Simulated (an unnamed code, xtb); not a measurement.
One start relaxed at several levels (xtb for GFN2-xTB, else the unnamed code in def2-TZVP; the unnamed code runs unrestricted): Al3Si2, start arrangement: square pyramid, atoms in the order Si-Al-Si-Al-Al.

```xyz
5

Si    -0.1920     1.0100    -1.3604
Al    -1.6913     0.0681     0.2064
Si    -0.0155    -1.4498     0.8975
Al     1.4838    -0.5079    -0.6693
Al     0.4150     0.8797     0.9259
```
Charge 0, spin multiplicity 2.

Bonds are judged by distance (1.2 times the sum of covalent radii, 1.32 for bridging hydrogen, 1.5 where pieces are held stiffly; atoms across a flat four-ring of two O, N, S or halogen bridges, and doubly bridged s-block atoms, are not joined).

The multiplicity alone is fixed; the levels may sit in different spatial states.

| level | first stationary point | lowering from it (kcal/mol) | final structure | point group | Al–Si bonds (Å) | lowest mode (cm⁻¹) | rough cost (core-s, shared machine) |
|---|---|---|---|---|---|---|---|
| GFN2-xTB | minimum | 0.0 | network as at the start; three-dimensional, 8 bonds (2 Al with 3 neighbours, 1 Al with 4 neighbours, 2 Si with 3 neighbours) | C2v | 2.469 to 2.492 | 93 | - |
| B3LYP (VWN5)-D3(BJ) | minimum | 0.0 | three-dimensional, 6 bonds (3 Al with 2 neighbours, 2 Si with 3 neighbours) | C2v | 2.423 to 2.539 | 65 | 800 |

The multiplicity was held at 2; other spin states were not compared, and one may lie lower.
GFN2-xTB: Another start of this set ends 3.40 kcal/mol lower at this level (three-dimensional, 8 bonds (1 Al with 3 neighbours, 2 Al with 4 neighbours, 1 Si with 2 neighbours, 1 Si with 3 neighbours); Cs).
GFN2-xTB: This xTB method has no spin polarisation; the multiplicity only sets the occupations.
B3LYP (VWN5)-D3(BJ): Another start of this set ends 12.1 kcal/mol lower at this level (planar, 6 bonds (1 Al with 1 neighbour, 2 Al with 2 neighbours, 1 Si with 3 neighbours, 1 Si with 4 neighbours); Cs).
B3LYP (VWN5)-D3(BJ): <S²> is 0.91 against 0.75 for a pure state.
